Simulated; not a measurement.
A set of 12 reactions (ligand exchange), with CCSD(T)/CBS values in kJ/mol:

| reaction | ΔE |
| --- | --- |
| `C=[N][AlH][SiH3]` + NH₃ → `C=[N][AlH][NH2]` + SiH₄ | -77.6 |
| `[NH2][AlH][Cl]` + `C=N` → `C=[N][AlH][NH2]` + HCl | 103.6 |
| `OB(O)[SiH2]F` + `[SiH3][TeH]` → `OB(O)[Te][SiH3]` + `F[SiH3]` | -71.3 |
| `F[C@H]1O[C@H]1[SiH3]` + `NCN` → `NCN[SiH3]` + `FC1CO1` | -54.3 |
| `OC[SiH](O)S` + H–F → `O[SiH](F)S` + CH₃OH | -159.0 |
| `C=[N][AlH][SiH3]` + `OB1N[SiH2]1` → `[SiH3]OB1N[SiH2]1` + `C=[N][AlH2]` | -87.7 |
| `[GeH][Br]` + H₂S → `[SH][GeH]` + HBr | 22.1 |
| `F[SiH2][O][GeH3]` + `CN[SiH3]` → `C[N]([SiH3])[GeH3]` + `O[SiH2]F` | 26.3 |
| `[NH2][GeH2][CH2][SiH3]` + H–F → `[F][GeH2][CH2][SiH3]` + NH₃ | -57.1 |
| `[SiH3][AlH][SnH3]` + HBr → `[SiH3][AlH][Br]` + `[SnH4]` | -121.1 |
| `C[B](C)[AlH2]` + H₂S → `CB(C)S` + `[AlH3]` | -130.6 |
| `F[CH](F)[AlH][SiH3]` + `C=N` → `C=[N][AlH][SiH3]` + `FCF` | -115.5 |

Gas-phase electronic energies from the program, PBE0-D4/def2-TZVP geometries. CCSD(T)/CBS is the MP2 limit (def2-TZVPP, def2-QZVPP) plus CCSD(T) − MP2 in def2-TZVPP, frozen cores. This one scheme is used for every species. DFT in def2-TZVPP. B3LYP here is the variant with VWN-RPA as its local correlation; programs differ in this. def2 core potentials past Kr. For Br, Ge, Sn, Te outer-core shells are correlated without core-valence functions, which leaves a few kJ/mol of doubt a bond. Scalar relativity is left out up to krypton. Each species was taken in one conformer, which may not be the lowest. Close contacts that the SMILES don't draw, and that count in the energies: Al···F 1.99 Å in `F[CH](F)[AlH][SiH3]`.

Question: Give the mean, mean absolute and largest difference (level minus CCSD(T)/CBS, kJ/mol) for: PBE-D4, r2SCAN-D4, B3LYP-D4, ωB97M-V, PBE, r2SCAN, B3LYP, MP2/def2-TZVPP, SCS-MP2/def2-TZVPP, CCSD/def2-TZVPP, CCSD(T)/def2-TZVPP, MP2/def2-QZVPP, MP2/CBS(def2), CCSD/CBS(def2). (Best estimate.)

Answer: the program gave:
```tsv
level	mean	mean absolute	largest
PBE-D4	6.8	9.1	27.6
r2SCAN-D4	-0.5	4.2	-10.9
B3LYP-D4	-1.2	3.9	-9.3
ωB97M-V	-1.3	3.7	-7.8
PBE	6.7	9.4	29.0
r2SCAN	-0.6	4.6	-12.3
B3LYP	-1.3	7.1	-17.0
MP2/def2-TZVPP	-5.3	5.8	-11.2
SCS-MP2/def2-TZVPP	-5.4	6.2	-12.2
CCSD/def2-TZVPP	-1.3	3.2	-7.5
CCSD(T)/def2-TZVPP	-0.5	1.3	-3.4
MP2/def2-QZVPP	-5.2	5.6	-12.4
MP2/CBS(def2)	-4.8	5.5	-13.3
CCSD/CBS(def2)	-0.8	2.7	-5.0
```

The largest T1 diagnostic in the set is 0.015, for `C=[N][AlH][SiH3]` (customary mark 0.02).

CCSD(T)/CBS is a level of theory with its own doubt, and the functionals carry their triple-zeta basis error, so these figures describe this set and don't rank the functionals.

Wall times of runs on species here (2 to 13 atoms): PBE-D4/def2-TZVPP single point (40 runs), 0.2 to 18 s each on 2 to 4 threads; B3LYP-D4/def2-TZVPP single point (40 runs), 0.25 to 22 s each on 2 to 4 threads; B97M-V/def2-TZVPP single point (33 runs), 0.45 to 23 s each on 2 to 4 threads; CCSD(T)/def2-QZVPP single point (13 runs), 0.75 to 87 s each on 2 threads, plus one NVIDIA H100 GPU for one of the runs; PBE0-D4/def2-TZVP relaxation (40 runs), 0.6 s to 3.9 min each on 2 to 4 threads; PBE0-D4/def2-TZVP vibrational analysis (33 runs), 1.2 s to 9.5 min each on 2 to 4 threads. They ran on various AMD EPYC, Arm Neoverse and Intel Xeon processors (where recorded). Some hosts and some GPUs were shared with other jobs. The program was a development build.
